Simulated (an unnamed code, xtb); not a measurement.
Redistribution: C4H9F + CH2FI → C3H6F2 + C2H5I

Species: C4H9F `CC(C)CF`, singlet; CH2FI (fluoroiodomethane) `FCI`, singlet; C3H6F2 `CC(F)CF`, singlet; C2H5I (iodoethane) `CCI`, singlet. The partners trade CH3 for F; both sit on C, so the bond types are kept.

Shapes, held fixed at every level: PBE0-D4/def2-TZVP. Flexible molecules stand in one conformer, not always the lowest. Programs: unnamed code, xtb 6.7.1. The zero-point and thermal change to 298 K, harmonic and unscaled (PBE0-D4/def2-TZVP), is -0.5 kJ/mol.

```csv
level,kind,ΔH(298 K) (kJ/mol),less CCSD(T)/def2-TZVPP,core time (sum over the molecules)
GFN2-xTB,semi-empirical,-13.5,+14.0,–
r2SCAN0-D4/def2-TZVPP,global hybrid,-28.7,-1.2,39 s
wB97M-V/def2-TZVPP,range-separated hybrid,-27.5,0.0,91 s
wB97X-V/def2-TZVPP,range-separated hybrid,-27.6,-0.1,61 s
B2PLYP/def2-TZVPP,double hybrid,-28.8,-1.3,50 s
CCSD/def2-SVP,coupled cluster or CI,-27.2,+0.3,–
CCSD/def2-TZVPP,coupled cluster or CI,-28.9,-1.4,–
CCSD(T)/def2-TZVPP,coupled cluster or CI,-27.5,0.0,19 min
```

The highest level, CCSD(T)/def2-TZVPP, gives ΔH(298 K) = -27.5 kJ/mol; the levels span -28.9 to -13.5. The column of differences is taken from that level and isn't an error. No measured value is set beside it here. For atoms past krypton def2 sets carry core potentials with scalar relativity. Outer-core shells of I are correlated in most correlated rows, in sets that cover them unevenly. Core time is wall time times threads, on shared x86 and Arm servers, and rough.

Time and hardware: wall time on various AMD EPYC and Arm Neoverse processors (where recorded). CCSD(T)/def2-TZVPP single point in the unnamed code (4 runs, 5 to 14 atoms): 6 s to 4.7 min each on 2 to 4 threads. The times give a sense of scale, and aren't a controlled comparison. Some hosts were shared, and the unnamed code was a development build.
